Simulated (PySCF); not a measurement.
C₃H₁₂AsGa, triplet, at a GFN2-xTB geometry (such geometries of metal compounds can be far from the true shape) (a higher spin typed on purpose: for a closed-shell molecule this is an excited state); DF-HF/3-21G (PySCF).

Here is a job for PySCF.
```python
from pyscf import gto, scf

mol = gto.Mole()
mol.atom = '''
    Ga   -1.59714046    0.78702827    1.27620360
    C    -0.25483891    2.15322176    0.01161115
    H     0.54724974    1.53517534   -0.37872784
    H     0.09425280    2.82636247    0.78914382
    H    -0.79901841    2.67479020   -0.76498864
    C    -0.22393142   -0.51295336    2.27381462
    H     0.35593753    0.02209191    3.02732323
    H     0.45787069   -0.89052330    1.50556406
    H    -0.71730179   -1.35788278    2.75596210
    C    -1.87382312   -0.11510566   -0.81147471
    H    -2.41719229    0.55008284   -1.47113876
    H    -2.46106315   -0.98871968   -0.54259711
    H    -0.90060500   -0.39122876   -1.20574420
    As    1.92843545   -1.00245299   -1.38713552
    H     1.51181508   -0.54222863   -2.74948821
    H     1.17521212   -2.27433470   -1.60764093
    H     3.14138739   -1.63148930   -1.98821326
'''
mol.basis = '3-21g'
mol.spin = 2
mol.verbose = 4
mol.build()

mf = scf.UHF(mol)
mf = mf.density_fit(auxbasis='def2-universal-jkfit')
mf.kernel()
```

What the program printed (banner, timings and long lists left out):

```
PySCF version 2.14.0

[INPUT] verbose = 4
[INPUT] num. atoms = 17
[INPUT] num. electrons = 94
[INPUT] charge = 0
[INPUT] spin (= nelec alpha-beta = 2S) = 2
[INPUT] symmetry False subgroup None
[INPUT] Mole.unit = angstrom
[INPUT] Symbol           X                Y                Z      unit          X                Y                Z       unit  Magmom
[INPUT]  1 Ga    -1.597140460000   0.787028270000   1.276203600000 AA   -3.018158051862   1.487267882590   2.411675283184 Bohr   0.0
[INPUT]  2 C     -0.254838910000   2.153221760000   0.011611150000 AA   -0.481575745783   4.068999411854   0.021941893491 Bohr   0.0
[INPUT]  3 H      0.547249740000   1.535175340000  -0.378727840000 AA    1.034152130339   2.901060945786  -0.715691893348 Bohr   0.0
[INPUT]  4 H      0.094252800000   2.826362470000   0.789143820000 AA    0.178111978473   5.341050997049   1.491265692693 Bohr   0.0
[INPUT]  5 H     -0.799018410000   2.674790200000  -0.764988640000 AA   -1.509925963385   5.054620918671  -1.445619018003 Bohr   0.0
[INPUT]  6 C     -0.223931420000  -0.512953360000   2.273814620000 AA   -0.423169054485  -0.969341365075   4.296886889832 Bohr   0.0
[INPUT]  7 H      0.355937530000   0.022091910000   3.027323230000 AA    0.672624449154   0.041747659469   5.720811795234 Bohr   0.0
[INPUT]  8 H      0.457870690000  -0.890523300000   1.505564060000 AA    0.865250204566  -1.682845144544   2.845103736388 Bohr   0.0
[INPUT]  9 H     -0.717301790000  -1.357882780000   2.755962100000 AA   -1.355503931760  -2.566026563463   5.208013578681 Bohr   0.0
[INPUT] 10 C     -1.873823120000  -0.115105660000  -0.811474710000 AA   -3.541012502678  -0.217518172787  -1.533464958911 Bohr   0.0
[INPUT] 11 H     -2.417192290000   0.550082840000  -1.471138760000 AA   -4.567831418510   1.039505913423  -2.780049347632 Bohr   0.0
[INPUT] 12 H     -2.461063150000  -0.988719680000  -0.542597110000 AA   -4.650735328759  -1.868409409168  -1.025359933881 Bohr   0.0
[INPUT] 13 H     -0.900605000000  -0.391228760000  -1.205744200000 AA   -1.701896796414  -0.739315208453  -2.278526314283 Bohr   0.0
[INPUT] 14 As     1.928435450000  -1.002452990000  -1.387135520000 AA    3.644214849402  -1.894361603851  -2.621306230456 Bohr   0.0
[INPUT] 15 H      1.511815080000  -0.542228630000  -2.749488210000 AA    2.856916452187  -1.024663607598  -5.195779699621 Bohr   0.0
[INPUT] 16 H      1.175212120000  -2.274334700000  -1.607640930000 AA    2.220829045069  -4.297869698595  -3.038001064341 Bohr   0.0
[INPUT] 17 H      3.141387390000  -1.631489300000  -1.988213260000 AA    5.936361818262  -3.083067952158  -3.757178538629 Bohr   0.0

nuclear repulsion = 534.768712945512
number of shells = 59
number of NR pGTOs = 189
number of NR cGTOs = 95
basis = 3-21g
ecp = {}

******** <class 'pyscf.df.df_jk.DFUHF'> ********
method = DFUHF
initial guess = minao
damping factor = 0
level_shift factor = 0
DIIS = <class 'pyscf.scf.diis.CDIIS'>
diis_start_cycle = 1
diis_space = 8
diis_damp = 0
SCF conv_tol = 1e-09
SCF conv_tol_grad = None
SCF max_cycles = 50
direct_scf = False
number electrons alpha = 48  beta = 46
Set gradient conv threshold to 3.16228e-05
******** <class 'pyscf.df.df.DF'> ********
auxbasis = def2-universal-jkfit
init E= -4252.7564693942

cycle= 1 E= -4256.97957147529  delta_E= -4.22  |g|= 0.25  |ddm|= 2.28
cycle= 2 E= -4257.04279405466  delta_E= -0.0632  |g|= 0.0783  |ddm|= 0.438
cycle= 3 E= -4257.05044790013  delta_E= -0.00765  |g|= 0.0341  |ddm|= 0.169
cycle= 4 E= -4257.05219333825  delta_E= -0.00175  |g|= 0.0147  |ddm|= 0.0759
cycle= 5 E= -4257.0526894667  delta_E= -0.000496  |g|= 0.00809  |ddm|= 0.0407
cycle= 6 E= -4257.05289840632  delta_E= -0.000209  |g|= 0.00383  |ddm|= 0.0307
cycle= 7 E= -4257.05295720228  delta_E= -5.88e-05  |g|= 0.00168  |ddm|= 0.0181
cycle= 8 E= -4257.05296867361  delta_E= -1.15e-05  |g|= 0.000836  |ddm|= 0.00782
cycle= 9 E= -4257.05297208044  delta_E= -3.41e-06  |g|= 0.000504  |ddm|= 0.00398
cycle= 10 E= -4257.05297384471  delta_E= -1.76e-06  |g|= 0.000332  |ddm|= 0.00302
cycle= 11 E= -4257.05297488292  delta_E= -1.04e-06  |g|= 0.000223  |ddm|= 0.00248
cycle= 12 E= -4257.0529754673  delta_E= -5.84e-07  |g|= 0.000166  |ddm|= 0.00194
cycle= 13 E= -4257.05297580397  delta_E= -3.37e-07  |g|= 9.88e-05  |ddm|= 0.00175
cycle= 14 E= -4257.05297594238  delta_E= -1.38e-07  |g|= 4.93e-05  |ddm|= 0.00138
cycle= 15 E= -4257.05297596722  delta_E= -2.48e-08  |g|= 1.9e-05  |ddm|= 0.000702
cycle= 16 E= -4257.05297596874  delta_E= -1.52e-09  |g|= 9.76e-06  |ddm|= 0.000132
cycle= 17 E= -4257.05297596903  delta_E= -2.86e-10  |g|= 5.42e-06  |ddm|= 4.62e-05
Extra cycle  E= -4257.05297596908  delta_E= -5.28e-11  |g|= 3.65e-06  |ddm|= 1.12e-05
converged SCF energy = -4257.05297596908  <S^2> = 2.0541265  2S+1 = 3.0358699
```
